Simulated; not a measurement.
Abridged output of a molecular run:

```
Functional definition: HF
2063 factors; integrals over basis functions are off by at most 1.5e-3 eV
mean field evaluation 1: about -11915.0710 eV, gradient 4.1e1 eV
mean field evaluation 2: about -11915.0894 eV, gradient 4.1e1 eV
mean field evaluation 4: about -11920.2744 eV, gradient 5.8e0 eV
mean field evaluation 8: about -11920.3713 eV, gradient 1.8e-1 eV
mean field evaluation 16: about -11920.3471 eV, gradient 1.8e0 eV
mean field -11920.37153906 eV, -438.0655741423 hartree, gradient 1.5e-6 eV, S^2 0.000000; 0 other end points of the search recorded, 0 dependent functions left out; unrestricted orbitals would lower it
11 core orbitals not correlated: weight in the atoms' cores, before any rotation towards them, 1.000 or more for the frozen orbitals, at most 0.000 for the correlated occupied ones
reference -11920.37153906 eV, -438.0655741423 hartree; 27, 27 occupied and 161, 161 virtual orbitals, 2063 factors
second order -39.67936429 eV of doubles, -0.00000000 eV of singles
cycle   1  -39.80153343 eV  change   -1.2e-1 eV  update   1.6e-1
cycle   2  -40.94548232 eV  change    -1.1e0 eV  update   5.1e-2
cycle   3  -41.21050073 eV  change   -2.7e-1 eV  update   2.3e-2
cycle   4  -41.21469247 eV  change   -4.2e-3 eV  update   7.2e-3
cycle   5  -41.21645897 eV  change   -1.8e-3 eV  update   3.7e-3
cycle   6  -41.21763826 eV  change   -1.2e-3 eV  update   1.1e-3
cycle   7  -41.21719783 eV  change    4.4e-4 eV  update   5.6e-4
cycle   8  -41.21712067 eV  change    7.7e-5 eV  update   2.0e-4
cycle   9  -41.21714595 eV  change   -2.5e-5 eV  update   9.2e-5
cycle  10  -41.21711377 eV  change    3.2e-5 eV  update   3.0e-5
perturbative correction -1.87428911 eV, -0.0688788542 hartree
Total energy: -11963.46294193 eV, -439.6491539895 hartree
```

Its atoms:

Z-matrix (Å, degrees):
```
C
C 1 1.496
H 1 1.088 2 109.8
H 1 1.094 2 110.9 3 120.6
H 1 1.094 2 110.9 3 -120.6
C 2 1.419 1 119.7 3 -179.9
N 2 1.309 1 117.8 3 0.1
C 6 1.361 2 119.5 1 -180.0
H 6 1.084 2 119.5 1 0.0
C 7 1.356 2 118.8 1 180.0
C 8 1.410 6 119.4 2 -0.0
H 8 1.085 6 121.1 2 -180.0
C 10 1.410 7 118.5 2 -180.0
C 11 1.409 8 123.4 6 180.0
C 13 1.368 10 120.4 7 180.0
H 13 1.083 10 117.7 7 -0.0
C 14 1.368 11 120.4 8 180.0
H 14 1.085 11 118.9 8 -0.0
H 15 1.084 13 119.9 10 -180.0
H 17 1.084 14 120.1 11 -180.0
```

Problem. Which basis set was used?
A. def2-TZVPPD
B. def2-TZVPP
C. def2-SVP
D. cc-pV(T+d)Z

Solution. C. It gives 199 functions.

Problem. Write the keys of the input that set method, charge and spin (a neutral closed shell needs none for the last two).

Solution. 
```yaml
correlation: {method: ccsd_t}
```

Wall times of runs on this molecule (20 atoms): CCSD(T)/def2-SVP single point, 9 s; CCSD(T)/def2-TZVPP single point, 64 s. They ran on one NVIDIA H100 GPU, with 4 threads of AMD EPYC 7R13. The hosts and some GPUs were shared, so the times are rough. The program was a development build.
